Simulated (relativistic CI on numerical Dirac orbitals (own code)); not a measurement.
Calculated levels, Ts XCIII

Calculated at this level of theory: Dirac-Coulomb-Breit CI, separate exchange-only KLI orbitals for each configuration, a model potential for QED, unscaled Slater integrals (own radial code, finite nucleus).

Configurations in the expansion (outside the closed core [Ne]): 3s²3p⁶3d⁷, 3s²3p⁵3d⁸, 3s²3p⁴3d⁹, 3s3p⁶3d⁸, 3p⁶3d⁹, 3s²3p⁶3d⁶4s, 3s3p⁵3d⁹, 3s²3p⁶3d⁶4p, 3s²3p⁶3d⁶4d, 3s²3p⁴3d⁸4s, 3s²3p⁵3d⁷4s, 3s²3p⁶3d⁵4s², 3s²3p⁶3d⁶4f, 3s²3p⁴3d⁸4p, 3s²3p⁵3d⁷4p, 3s²3p⁶3d⁶5s. Levels of other configurations are missing.

The lowest level is 3s²3p⁶3d⁷ ⁴F9/2, with 50 % of that term; Hund's rules for 3s²3p⁶3d⁷ give ⁴F with J = 9/2, in agreement.

| No. | Configuration | Term | J | E (eV) | % | Lifetime (s) |
| --- | --- | --- | --- | --- | --- | --- |
| 1 | 3s²3p⁶3d⁷ | ⁴F | 9/2 | 0.00 | 50 |  |
| 2 | 3s²3p⁶3d⁷ | ²P | 3/2 | 26.42 | 49 |  |
| 3 | 3s²3p⁶3d⁷ | ²D | 5/2 | 41.95 | 54 | 3.05e-02 |
| 4 | 3s²3p⁶3d⁷ | ⁴F | 7/2 | 591.62 | 79 | 3.75e-10 |
| 5 | 3s²3p⁶3d⁷ | ⁴F | 9/2 | 599.48 | 42 | 7.26e-10 |
| 6 | 3s²3p⁶3d⁷ | ⁴P | 3/2 | 611.91 | 38 | 3.87e-10 |
| 7 | 3s²3p⁶3d⁷ | ²H | 11/2 | 612.44 | 100 | 8.68e-09 |
| 8 | 3s²3p⁶3d⁷ | ⁴P | 5/2 | 616.08 | 50 | 7.16e-10 |
| 9 | 3s²3p⁶3d⁷ | ²P | 1/2 | 616.70 | 52 | 5.85e-10 |
| 10 | 3s²3p⁶3d⁷ | ²F | 7/2 | 630.90 | 66 | 3.50e-09 |
| 11 | 3s²3p⁶3d⁷ | ²F | 5/2 | 637.68 | 55 | 1.40e-09 |
| 12 | 3s²3p⁶3d⁷ | ²D | 3/2 | 674.70 | 88 | 1.42e-09 |
| 13 | 3s²3p⁶3d⁷ | ⁴F | 5/2 | 1194.55 | 72 | 2.24e-10 |
| 14 | 3s²3p⁶3d⁷ | ⁴P | 3/2 | 1204.20 | 37 | 2.58e-10 |
| 15 | 3s²3p⁶3d⁷ | ²H | 9/2 | 1206.01 | 54 | 4.29e-10 |
| 16 | 3s²3p⁶3d⁷ | ²G | 7/2 | 1211.05 | 49 | 4.28e-10 |
| 17 | 3s²3p⁶3d⁷ | ⁴P | 1/2 | 1213.39 | 52 | 3.47e-10 |
| 18 | 3p⁵3d⁸(3F) | ⁴G° | 11/2 | 1232.12 | 83 | 1.23e-12 |
| 19 | 3p⁵3d⁸(1D) | ²D° | 5/2 | 1255.18 | 54 | 2.77e-13 |
| 20 | 3p⁵3d⁸(1D) | ²F° | 7/2 | 1257.67 | 52 | 5.23e-13 |
| 21 | 3s²3p⁶3d⁷ | ²D | 5/2 | 1261.15 | 61 | 3.92e-10 |
| 22 | 3p⁵3d⁸(3F) | ⁴F° | 9/2 | 1265.39 | 56 | 1.06e-13 |
| 23 | 3p⁵3d⁸(1D) | ²P° | 1/2 | 1290.88 | 58 | 8.46e-14 |
| 24 | 3p⁵3d⁸(3F) | ²F° | 7/2 | 1314.89 | 46 | 4.94e-14 |
| 25 | 3p⁵3d⁸(1S) | ²P° | 3/2 | 1319.78 | 62 | 1.98e-13 |
| 26 | 3p⁵3d⁸(3F) | ²D° | 5/2 | 1320.75 | 58 | 9.01e-14 |
| 27 | 3p⁵3d⁸(1S) | ²P° | 3/2 | 1338.86 | 46 | 5.26e-14 |
| 28 | 3s²3p⁶3d⁷ | ²D | 3/2 | 1810.09 | 47 | 1.84e-10 |
| 29 | 3p⁵3d⁸(3F) | ⁴G° | 9/2 | 1835.55 | 63 | 2.72e-13 |
| 30 | 3p⁵3d⁸(3F) | ⁴F° | 7/2 | 1846.11 | 33 | 2.07e-13 |

Energies count from the lowest computed level; ° marks odd parity; lifetimes are radiative, by E1, M1, E2, M2 decay to levels of this space only; some are left blank where a channel outside the calculation adds to the decay or the decay crosses a small, uncertain gap. Percentages are summed over parent terms; the parents shown are those of the largest component, closed shells are left out there.

The mean weight of the leading LS term, summed over parents, in these 30 levels is 57 %, and that of the leading jj configuration (from the same eigenvectors) 100 %, so jj coupling describes them better and the LS labels are nominal.

At this charge energies of transitions that change n are usually good to better than 1 %, and those within a shell (Δn = 0) to a few per cent.

LS names give the leading component of a level, which can be under half, so a name can repeat, a term be missing and a line seem to break the LS rules.

Run time: the calculation behind this took 1.1 s (wall time) on one thread (processor not recorded).
